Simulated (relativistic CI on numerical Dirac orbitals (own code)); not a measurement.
# Lr³⁷⁺: q coefficients and field-shift factors

Computed by Dirac-Coulomb-Breit CI, KLI orbitals optimised for each configuration, derivatives by finite differences, unscaled Slater integrals, QED left out (own radial code, finite nucleus).

Configurations in the expansion (outside the closed core [Kr] 4d10 4f14): 5s2 5p4, 5s 5p5, 5s2 5p3 5d, 5p6, 5s2 5p2 5d2, 5s2 5p3 5f, 5s 5p4 5d, 5s 5p4 5f. Levels of other configurations are missing.

With x = (α/α₀)² − 1 an excitation energy changes as ω = ω₀ + qx; K = 2q/ω₀ is the relative enhancement. Terms are leading LS components, so labels can repeat. The field-shift factor is F = δν/δ⟨r²⟩ for the transition from the lowest level.

Lowest level 5s2 5p4 3P_2.

```
           Level  ω₀ (cm⁻¹)   q (cm⁻¹)       K  F (GHz/fm²)
    5s2 5p4 1S_0      57417       2351  0.0819         3.57
5s2 5p3 5d 3D°_2    1126719      58550   0.104          122
5s2 5p3 5d 3P°_0    1145106      57580   0.101          135
5s2 5p3 5d 3D°_1    1151347      68530   0.119         71.6
5s2 5p3 5d 3F°_3    1151822      61670   0.107          132
    5s2 5p4 3P_1    1179948  1.872e+06    3.17        -1970
    5s2 5p4 1D_2    1206798  1.866e+06    3.09        -1960
5s2 5p3 5d 3F°_4    1341459     270500   0.403          168
5s2 5p3 5d 3D°_2    1372629     300000   0.437          1.8
5s2 5p3 5d 3D°_3    1444538     283300   0.392          150
5s2 5p3 5d 3D°_1    1467177     286800   0.391          121
    5s 5p5 3P°_2    1966881  2.048e+06    2.08       -11200
    5s 5p5 1P°_1    2050077  2.044e+06    1.99       -10700
```

At this charge energies of transitions that change n are usually good to better than 1 %, and those within a shell (Δn = 0) to a few per cent.
